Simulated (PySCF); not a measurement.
# A survey of 17O NMR shifts

Theoretical values (PySCF): structure optimised with GFN2-xTB, NMR shieldings at PBE0/pcSseg-1/GIAO. Relativity neglected, a single conformation, one averaged value for each set of equivalent atoms, in vacuum.

Shieldings were converted by a linear fit to measured shifts: 17O (scatter 10.7 ppm rms, 12.2 ppm with the 3 outliers that the fit left out vs liquid water, solution or neat liquid). A few per cent of atoms miss by over 2 rms, more outside the fitted compound classes.

Question: Give the 17O shifts of `C[C@@H](O)c1ccc(=O)oc1`, `COC(=O)c1ccoc1`, `COC(=O)c1ccco1`, `C[C@H]1OC(=O)C=CC1=O`, `COC(=O)[C@@H]1[C@H]2C=CC[C@]21F`, `CO[C@H](C(F)=C(F)F)S(C)(=O)=O`.

Answer: 
```tsv
compound	environment	δ (ppm)
[CH3:1][C@@H:2]([OH:3])[c:4]1[cH:5][cH:6][c:7](=[O:8])[o:9][cH:10]1	O8: carbonyl oxygen	349.7
[CH3:1][C@@H:2]([OH:3])[c:4]1[cH:5][cH:6][c:7](=[O:8])[o:9][cH:10]1	O9: ring oxygen	234.6
[CH3:1][C@@H:2]([OH:3])[c:4]1[cH:5][cH:6][c:7](=[O:8])[o:9][cH:10]1	O3: alcohol oxygen	19.5
[CH3:1][O:2][C:3](=[O:4])[c:5]1[cH:6][cH:7][o:8][cH:9]1	O4: ester carbonyl oxygen	338.5
[CH3:1][O:2][C:3](=[O:4])[c:5]1[cH:6][cH:7][o:8][cH:9]1	O8: aromatic ring oxygen	240.0
[CH3:1][O:2][C:3](=[O:4])[c:5]1[cH:6][cH:7][o:8][cH:9]1	O2: ester alkoxy oxygen	129.0
[CH3:1][O:2][C:3](=[O:4])[c:5]1[cH:6][cH:7][cH:8][o:9]1	O4: ester carbonyl oxygen	327.6
[CH3:1][O:2][C:3](=[O:4])[c:5]1[cH:6][cH:7][cH:8][o:9]1	O9: aromatic ring oxygen	240.7
[CH3:1][O:2][C:3](=[O:4])[c:5]1[cH:6][cH:7][cH:8][o:9]1	O2: ester alkoxy oxygen	125.2
[CH3:1][C@H:2]1[O:3][C:4](=[O:5])[CH:6]=[CH:7][C:8]1=[O:9]	O9: ketone oxygen	583.7
[CH3:1][C@H:2]1[O:3][C:4](=[O:5])[CH:6]=[CH:7][C:8]1=[O:9]	O5: ester carbonyl oxygen	408.2
[CH3:1][C@H:2]1[O:3][C:4](=[O:5])[CH:6]=[CH:7][C:8]1=[O:9]	O3: ester alkoxy oxygen	167.5
[CH3:1][O:2][C:3](=[O:4])[C@@H:5]1[C@H:6]2[CH:7]=[CH:8][CH2:9][C@@:10]12[F:11]	O4: ester carbonyl oxygen	339.5
[CH3:1][O:2][C:3](=[O:4])[C@@H:5]1[C@H:6]2[CH:7]=[CH:8][CH2:9][C@@:10]12[F:11]	O2: ester alkoxy oxygen	135.6
[CH3:1][O:2][C@H:3]([C:4]([F:5])=[C:6]([F:7])[F:8])[S:9]([CH3:10])(=[O:11])=[O:12]	O12: S=O oxygen	174.8
[CH3:1][O:2][C@H:3]([C:4]([F:5])=[C:6]([F:7])[F:8])[S:9]([CH3:10])(=[O:11])=[O:12]	O11: S=O oxygen	165.6
[CH3:1][O:2][C@H:3]([C:4]([F:5])=[C:6]([F:7])[F:8])[S:9]([CH3:10])(=[O:11])=[O:12]	O2: ether oxygen	-5.1
```

Question: Order these by 17O shift, lowest first.
A. OCCC(F)(F)F
B. C[C@H](CC#N)CC(N)=O
C. O[Si@@]1(C(F)(F)F)C[C@H]1C(F)(F)F

Answer: C (-50.0 ppm, oxygen bonded to Si, H), A (-9.4 ppm, alcohol oxygen), B (336.7 ppm, amide-type carbonyl oxygen).

In solution the two oxygens of a carboxylic acid give one averaged line by proton exchange, and hydrogen bonding shields acid and N–H amide carbonyl oxygens by tens of ppm; neither is in these numbers.

Run times: 9 timed runs behind this (PBE0/pcSseg-1 NMR shielding; inputs of 12 to 20 atoms) took 10 to 62 s of wall time each (median 44 s), on one thread of Arm Neoverse N1 or Arm Neoverse V1 (where recorded). Some hosts were shared with other jobs.
